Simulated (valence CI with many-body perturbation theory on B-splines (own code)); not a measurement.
Fr XXIII: what the settings do

Calculated by valence CI with perturbative core correlation (CI+MBPT): five valence electrons over a frozen Dirac-Fock core [Kr] 4d10 4f14, a basis of 6 s, 6 p, 5 d, 3 f, 1 g functions for each j, with the one-electron correlation potential Σ1, the two-electron term Σ2, the three-electron term Σ3, Breit, model QED; selected CI, second order for the rest (own B-spline code, finite nucleus).

No measured levels were compared; by estimate levels hold to about 250 cm⁻¹ or 0.2 % of their energy and the worst to 1 %, as in measured heavy ions of charge 2 to 7; those with d or f electrons hold less well. The list stops below the first excitations out of the core.

The reference run has the lowest level (5s^2 5p1/2^2 5p3/2) J=3/2 and an ionisation energy of 599.700 eV. Its largest variational space holds 9998 state functions.

Levels are named by their leading jj configuration (3d3/2^4 stands for four electrons in 3d with j = 3/2), which in mixed levels can hold well under half, so a name can repeat and another be missing.

Changed runs:
A. scale of Σ1 1 → 0; scale of Σ2 1 → 0; three-electron term on → off
B. orbitals per symmetry with explicit Σ2 and valence Breit (the others get mean screening factors) 5 → 2
C. scale of Σ1 1 → 0
D. scale of Σ1 1 → 3 (bad on purpose)

Excitation energies of the reference run in cm⁻¹, and shifts in cm⁻¹:

| Level | Reference | A | B | C | D |
| --- | --- | --- | --- | --- | --- |
| (5s^2 5p1/2 5p3/2^2) J=3/2 | 339461 | -8702 | +60 | -4788 | +9664 |
| (5s^2 5p1/2 5p3/2^2) J=5/2 | 363235 | -7789 | +86 | -4822 | +9731 |
| (5s^2 5p1/2 5p3/2^2) J=1/2 | 393293 | -6703 | +131 | -4867 | +9819 |
| (5s^2 5p1/2^2 5d3/2) J=3/2 | 704441 | -5574 | +100 | -3599 | +7205 |
| (5s^2 5p3/2^3) J=3/2 | 737473 | -15350 | +189 | -9659 | +19493 |
| (5s 5p1/2^2 5p3/2^2) J=5/2 | 765492 | -10918 | +78 | -5110 | +10222 |
| Ionisation energy (eV) | 599.700 | -2.593 | +0.052 | -2.111 | +4.259 |

Run times: 5 timed runs behind this needed 1.7 to 2.1 min of wall time each (median 2 min), on one thread of Arm Neoverse N1. The hosts were shared with other jobs, which can slow a run.
